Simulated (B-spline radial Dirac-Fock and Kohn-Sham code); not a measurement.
# Es⁷⁺: eigenvalues, ΔSCF and the reference

System: the Es⁷⁺ ion, [Rn] 5f6.

The density-functional columns are spherical, spin-unpolarised Dirac-Kohn-Sham results without Breit or QED terms: −ε is minus the orbital energy of the initial state and ΔSCF the difference of two total energies. The reference in the last column comes from relaxed Dirac-Fock hole states (ΔSCF) with Breit and QED corrections and a finite nucleus. All numbers are from a radial B-spline solver, in eV; a selection of levels is shown. The Kohn-Sham columns are given as differences from the reference. For the 1s level of heavy atoms much of the gap between ΔSCF and the reference is the Breit and QED part, -956.1 eV here; for other levels the error of the functional can be larger.

```
level  PBE −ε − DF  PBE ΔSCF − DF  LDA −ε − DF  LDA ΔSCF − DF  Dirac-Fock
   1s       +183.2        +1063.8        +84.3         +961.1    138513.2
   2s       -171.5           +1.6       -188.4          -15.0     26915.1
2p1/2        -90.5         +138.9        -99.4         +130.1     25986.8
2p3/2       -158.0          +11.0       -161.1           +8.1     20505.8
   3s       -124.7          -70.1       -129.2          -74.5      7113.6
3p1/2        -98.6          -39.0       -100.6          -40.9      6691.5
3p3/2       -104.2          -54.4       -104.7          -54.8      5394.2
3d3/2        -79.0          -19.0        -78.7          -18.7      4743.7
3d5/2        -83.0          -26.1        -82.7          -25.7      4495.4
   4s        -77.5          -51.8        -79.5          -53.8      2012.8
4p1/2        -66.5          -40.6        -67.5          -41.5      1817.6
4p3/2        -65.0          -41.8        -65.8          -42.6      1463.8
4d3/2        -49.9          -26.3        -50.0          -26.3      1156.9
4d5/2        -49.6          -26.7        -49.7          -26.8      1093.7
4f5/2        -28.0           -3.8        -27.5           -3.3       687.8
4f7/2        -28.5           -4.6        -28.0           -4.1       671.0
   5s        -33.6          -19.3        -33.4          -19.0       560.4
5p1/2        -27.3          -13.3        -26.8          -12.8       478.1
5p3/2        -28.2          -15.2        -28.2          -15.3       387.5
5d3/2        -16.3           -4.0        -16.1           -3.9       263.4
5d5/2        -16.3           -4.3        -16.2           -4.2       249.4
   5f         -8.0           +2.3         -7.7           +2.6       113.9
   6s        -11.9           -3.1        -11.5           -2.7       166.0
6p1/2         -7.1           +1.2         -6.7           +1.7       135.8
6p3/2         -6.4           +1.1         -6.0           +1.5       115.8
```

Values without a named source are computed, but for edge energies of neutral atoms, which are taken from tables.

Run time: one of the runs behind this took 16 s of wall time on one thread of Arm Neoverse V1. The host was shared, so the time is rough.
